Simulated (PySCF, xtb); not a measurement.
Cr(Bz)(CO)3 (C9H6CrO3), SMILES [C-](->[Cr](<-[C-]#[O+])<-[C-]#[O+])#[O+].c1ccccc1 (of its parts, which are bonded in the computed structure), neutral, multiplicity 1.

Harmonic wavenumbers (cm⁻¹) from xtb with GFN2-xTB at its own minimum, in rising order: 19, 58, 58, 68, 92, 92, 213, 213, 232, 312, 339, 340, 399, 399, 441, 441, 445, 565, 565, 575, 576, 592, 610, 701, 829, 829, 870, 870, 890, 943, 1010, 1051, 1051, 1161, 1165, 1165, 1291, 1349, 1411, 1411, 1489, 1489, 2008, 2008, 2088, 3043, 3049, 3049, 3064, 3064, 3066.

Task: What does B3LYP-D3(BJ)/def2-SVP in PySCF give at its own minimum? (Estimate from the structure and the level; the computed values follow.)

Result: 23, 90, 90, 105, 127, 127, 297, 320, 320, 405, 419, 419, 471, 477, 477, 546, 546, 618, 618, 651, 651, 668, 683, 792, 875, 875, 968, 968, 984, 1003, 1029, 1032, 1032, 1161, 1161, 1164, 1351, 1431, 1476, 1476, 1560, 1560, 2042, 2042, 2095, 3203, 3207, 3207, 3226, 3226, 3231. Paired by order, the mean absolute difference is 70 cm⁻¹ and the zero-point energies are 75.9 and 80.8 kcal/mol.
